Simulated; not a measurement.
A set of 12 reactions (ligand exchange), with CCSD(T)/CBS values in kJ/mol:

| reaction | ΔE |
| --- | --- |
| `CBOC=O` + PH₃ → `CBP` + `O=CO` | 84.0 |
| `C[O][ZnH]` + `[OH][GeH3]` → `[ZnH][O][GeH3]` + CH₃OH | -25.3 |
| `[SiH3]N1[SiH2]P1` + `CC#CS` → `CC#CS[SiH3]` + `N1[SiH2]P1` | 13.9 |
| `CC(C)(C)[CH2][Ga]([F])[F]` + `C[SeH]` → `C[Se][Ga]([F])[F]` + `CC(C)(C)C` | -91.4 |
| `CN(C)[Si]O` + HBr → `CN(C)[Si]Br` + H₂O | -19.2 |
| `[CH3][GeH2][B](O)O` + H–F → `[CH3][GeH2][F]` + `OBO` | -80.8 |
| `C[Se][Ti]([Cl])([Cl])[Cl]` + CH₃OH → `C[O][Ti]([Cl])([Cl])[Cl]` + `C[SeH]` | -39.6 |
| `C[SiH2]C[SiH2]F` + `BN` → `BN[SiH2]C` + `C[SiH2]F` | -38.2 |
| `F[SiH](F)[NH][GeH3]` + `C=C=N` → `C=C=N[SiH](F)F` + `[NH2][GeH3]` | 14.3 |
| `[AlH2][O][AlH2]` + H–F → `[F][AlH2]` + `[OH][AlH2]` | -25.1 |
| `N=C(Cl)BN` + `N=CO` → `NB/N=C/O` + `N=CCl` | -31.8 |
| `N[SiH](O)S` + CH₃NH₂ → `CN[SiH](N)O` + H₂S | -5.6 |

Isolated molecules relaxed with PBE0-D4/def2-TZVP; ΔE leaves out vibrations. CCSD(T)/CBS is the MP2 limit (def2-TZVPP, def2-QZVPP) plus CCSD(T) − MP2 in def2-TZVPP, frozen cores. This one scheme is used for every species. Functionals use def2-TZVPP. B3LYP here is the variant with VWN-RPA as its local correlation; programs differ in this. For Br, Ga, Ge, Se, Ti outer-core shells are correlated without core-valence functions, which leaves a few kJ/mol of doubt a bond. Scalar relativity is left out up to krypton. One conformer a species, not always the lowest.

Q: Give the mean, mean absolute and largest difference (level minus CCSD(T)/CBS, kJ/mol) for: r2SCAN-D4, ωB97X-V, ωB97M-V, r2SCAN, PBE0, B3LYP, HF/def2-TZVPP, CCSD/def2-TZVPP, CCSD(T)/def2-TZVPP, HF/def2-QZVPP, MP2/def2-QZVPP, HF/CBS(def2), MP2/CBS(def2), CCSD/CBS(def2). (Best estimate.)

A: the program gave:
```
             level  mean  mean absolute  largest
         r2SCAN-D4  -2.6            5.1     -8.7
           ωB97X-V  -2.7            5.4    -23.3
           ωB97M-V  -1.6            4.4    -15.8
            r2SCAN  -3.0            5.6    -10.0
              PBE0  -3.1            5.8    -10.7
             B3LYP  -4.6            8.0    -20.3
     HF/def2-TZVPP  -9.3           16.7    -44.3
   CCSD/def2-TZVPP  -1.4            5.2    -19.4
CCSD(T)/def2-TZVPP  -0.1            2.8     -8.9
     HF/def2-QZVPP  -9.5           17.6    -47.2
    MP2/def2-QZVPP  -0.1            2.9     14.5
      HF/CBS(def2)  -9.6           17.7    -47.6
     MP2/CBS(def2)   0.0            3.5     18.0
    CCSD/CBS(def2)  -1.3            2.6    -10.4
```

The largest T1 diagnostic in the set is 0.025, for `C[Se][Ti]([Cl])([Cl])[Cl]` (customary mark 0.02).

CCSD(T)/CBS is a level of theory with its own doubt, and the functionals carry their triple-zeta basis error, so these figures describe this set and don't rank the functionals.

Wall-clock times of runs on species here (2 to 19 atoms): PBE0-D4/def2-TZVPP single point (45 runs), 0.15 to 15 s each on 2 to 8 threads, plus one NVIDIA H100 GPU for 3 of the runs; B97M-V/def2-TZVPP single point (40 runs), 0.45 to 18 s each on 2 to 8 threads, plus one NVIDIA H100 GPU for 3 of the runs; CCSD(T)/def2-QZVPP single point (15 runs), 0.75 s to 9.2 min each on 2 to 4 threads, plus one NVIDIA H100 GPU for 2 of the runs; PBE0-D4/def2-TZVP vibrational analysis (38 runs), 0.8 s to 3.8 min each on 2 to 8 threads, plus one NVIDIA H100 GPU for one of the runs. They ran on various AMD EPYC, Arm Neoverse and Intel Xeon processors (where recorded). Some hosts and some GPUs were shared with other jobs. The program was a development build.
